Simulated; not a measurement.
Reaction (redistribution): `[NH2][In]([NH2])[Br]` + `CB1[SiH2]S1` → `[CH3][In]([NH2])[Br]` + `NB1[SiH2]S1`

Calculated with an electronic-structure code (gas phase, PBE0-D4/def2-TZVP geometries, no zero-point term in ΔE). CBS: MP2 limit from def2 TZ/QZ plus the TZ coupled-cluster correction, frozen cores. Functionals use def2-TZVPP. Elements past krypton have def2 core potentials. For Br, In outer-core shells are correlated without core-valence functions, which leaves a few kJ/mol of doubt a bond. Scalar relativity is left out up to krypton. Each species was taken in one conformer, which may not be the lowest.

```
       level  ΔE (kJ/mol)
 LDA (SPW92)        -95.9
     BLYP-D4        -87.3
   r2SCAN-D4        -87.0
HF/CBS(def2)        -87.2
```

Question: What does CCSD(T)/CBS give? (Estimate.)

Answer: the program gave: -80.3 kJ/mol. The listed levels differ from it by -15.6, -7.0, -6.7, -6.9 kJ/mol.

Largest T1 diagnostic among the species: 0.015.

At CCSD(T), def2-SVP lies −10.2 kJ/mol from the extrapolated value and def2-TZVPP −2.9 kJ/mol. From BLYP to BHLYP (50 % exact exchange), in def2-TZVPP and without D4, ΔE moves by −3.4 kJ/mol. Leaving LDA and LC-ωPBE aside and taking each functional with its dispersion term where it has one, the values, not all of them listed here, spread over 8.8 kJ/mol, from BHLYP-D4 to B97M-V. LDA lies −8.2 kJ/mol from PBE without D4.

CCSD(T)/CBS has its own doubt, a few kJ/mol and more with outer-core shells, so smaller differences from it don't rank the levels.

Wall-clock times of runs on species here (8 to 9 atoms): BLYP-D4/def2-TZVPP single point (4 runs), 1.1 to 7.5 s each; r2SCAN-D4/def2-TZVPP single point (4 runs), 2.1 to 16 s each; CCSD(T)/def2-SVP single point (4 runs), 2.2 to 11 s each; PBE0-D4/def2-TZVP vibrational analysis (4 runs), 78 s to 8.1 min each. They ran on 2 to 4 threads of AMD EPYC 7571 or Intel Xeon 6975P-C (where recorded). Some hosts were shared, so the times are rough. The program was a development build.
